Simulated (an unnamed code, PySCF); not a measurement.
ClTl, charge +1, doublet, at the geometry of the source list (a state made from the parent by changing its charge; the spin is typed, not shown lowest) (core potentials on Tl). Base run: CASSCF(7,5)/def2-SVP in PySCF.

The PySCF input:
```python
from pyscf import gto, scf, mcscf
import numpy

mol = gto.Mole()
mol.atom = '''
    Tl   -0.768000   -0.730600   -0.745300
    Cl    0.768000    0.730600    0.745300
'''
mol.basis = 'def2-svp'
mol.ecp = {'Tl': 'def2-svp'}
mol.charge = 1
mol.spin = 1
mol.verbose = 4
mol.build()

mf = scf.ROHF(mol)
mf.kernel()
mc = mcscf.CASSCF(mf, 5, 7)
mc.fix_spin_(ss=0.75)
mc.kernel()
occ = numpy.linalg.eigvalsh(mc.fcisolver.make_rdm1(mc.ci, mc.ncas, mc.nelecas))[::-1]
ss = mc.fcisolver.spin_square(mc.ci, mc.ncas, mc.nelecas)[0]
print('natural occupations', occ.round(4), ' <S^2>', round(ss, 4))
```

Programs used: unnamed code, PySCF; a row that names a program was run with it.

The base run was repeated with changes; each row names its change, and settings that it needs were set with it.

```json
[
 {"change": "base", "ΔE vs base (mEh)": "0.000", "natural occupations": "2.00 2.00 1.97 1.00 0.03", "<S^2> of the state": "0.75"},
 {"change": "correction = SC-NEVPT2", "ΔE vs base (mEh)": "…", "natural occupations": "2.00 2.00 1.97 1.00 0.03", "<S^2> of the state": "0.75"},
 {"change": "conv_tol = 1e-5", "ΔE vs base (mEh)": "0.093", "natural occupations": "2.00 2.00 1.97 1.00 0.03", "<S^2> of the state": "0.75"},
 {"change": "active space = 7 electrons, 6 orbitals", "ΔE vs base (mEh)": "…", "natural occupations": "…", "<S^2> of the state": "0.75"},
 {"change": "fix_spin_ = off", "ΔE vs base (mEh)": "0.071", "natural occupations": "2.00 2.00 1.97 1.00 0.03", "<S^2> of the state": "0.75"},
 {"change": "code = unnamed; correction = SC-NEVPT2, all electrons", "ΔE vs base (mEh)": "-183.8", "natural occupations": "-", "<S^2> of the state": "-"},
 {"change": "orbitals = fixed (CASCI); correction = SC-NEVPT2", "ΔE vs base (mEh)": "-168.4", "natural occupations": "2.00 2.00 1.99 1.00 0.01", "<S^2> of the state": "0.75"},
 {"change": "solver = newton", "ΔE vs base (mEh)": "0.071", "natural occupations": "2.00 2.00 1.97 1.00 0.03", "<S^2> of the state": "0.75"},
 {"change": "active space = 7 electrons, 7 orbitals", "ΔE vs base (mEh)": "…", "natural occupations": "…", "<S^2> of the state": "0.75"},
 {"change": "state_average = 2 states", "ΔE vs base (mEh)": "0.352", "natural occupations": "-", "<S^2> of the state": "-"},
 {"change": "orbitals = fixed (CASCI)", "ΔE vs base (mEh)": "8.069", "natural occupations": "2.00 2.00 1.99 1.00 0.01", "<S^2> of the state": "0.75"}
]
```

Complete the blanks.


- correction = SC-NEVPT2, ΔE vs base (mEh): -172.2
- active space = 7 electrons, 6 orbitals, ΔE vs base (mEh): -13.608
- active space = 7 electrons, 6 orbitals, natural occupations: 2.00 2.00 1.94 1.00 0.03 0.03
- active space = 7 electrons, 7 orbitals, ΔE vs base (mEh): -17.424
- active space = 7 electrons, 7 orbitals, natural occupations: 2.00 2.00 1.93 1.00 0.03 0.03 0.01

Active orbitals are taken around the Fermi level unless the row says otherwise; CASSCF can end in different local minima, and two programs can end on different orbitals. State-averaged rows give the lowest state.

Open shells are given as the SCF converged; they aren't shown to be the lowest states, and a large step between rows can be another state.
